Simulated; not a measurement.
Reactions of `[SiH3]O[CH2][AlH][Cl]`.

Isolated molecules relaxed with PBE0-D4/def2-TZVP; ΔE leaves out vibrations. CCSD(T)/CBS is the MP2 limit (def2-TZVPP, def2-QZVPP) plus CCSD(T) − MP2 in def2-TZVPP, frozen cores. This one scheme is used for every species. def2 core potentials past Kr. For Ge, I outer-core shells are correlated without core-valence functions, which leaves a few kJ/mol of doubt a bond. Scalar relativity is left out up to krypton. Each species was taken in one conformer, which may not be the lowest. Close contacts that the SMILES don't draw, and that count in the energies: O···B 1.68 Å in `BCO`.

Question: Order these by ΔE at CCSD(T)/CBS, lowest first. (Estimate.)
A. `[SiH3]O[CH2][AlH][Cl]` + H₂O → `O[CH2][AlH][Cl]` + `O[SiH3]`
B. `[SiH3]O[CH2][AlH][Cl]` + `C[NH][GeH3]` → `C[N]([SiH3])[GeH3]` + `O[CH2][AlH][Cl]`
C. `[SiH3]O[CH2][AlH][Cl]` + CH₃NH₂ → `C[NH][AlH][Cl]` + `CO[SiH3]`
D. `[SiH3]O[CH2][AlH][Cl]` → `O[CH2][AlH][Cl]` + `[SiH2]`
E. `[SiH3]O[CH2][AlH][Cl]` + `O[SiH3]` → `O[SiH2][AlH][Cl]` + `CO[SiH3]`
F. `[SiH3]O[CH2][AlH][Cl]` + HI → `[SiH3]OCI` + `[AlH2][Cl]`
G. `[SiH3]O[CH2][AlH][Cl]` + `BCO` → `BC[O][AlH][Cl]` + `CO[SiH3]`

Answer: G (-149.7 kJ/mol), C (-110.1 kJ/mol), E (-4.1 kJ/mol), A (+15.3 kJ/mol), F (+23.6 kJ/mol), B (+40.8 kJ/mol), D (+332.8 kJ/mol).

Largest T1 diagnostic: 0.014, for `[SiH2]`.

Wall times of runs on species here (2 to 13 atoms): CCSD(T)/def2-QZVPP single point (4 runs), 1.4 to 4.3 s each; PBE0-D4/def2-TZVP vibrational analysis (13 runs), 0.8 s to 9.5 min each. They ran on 2 to 4 threads of various AMD EPYC, Arm Neoverse and Intel Xeon processors (where recorded). Some hosts were shared with other jobs. The program was a development build.
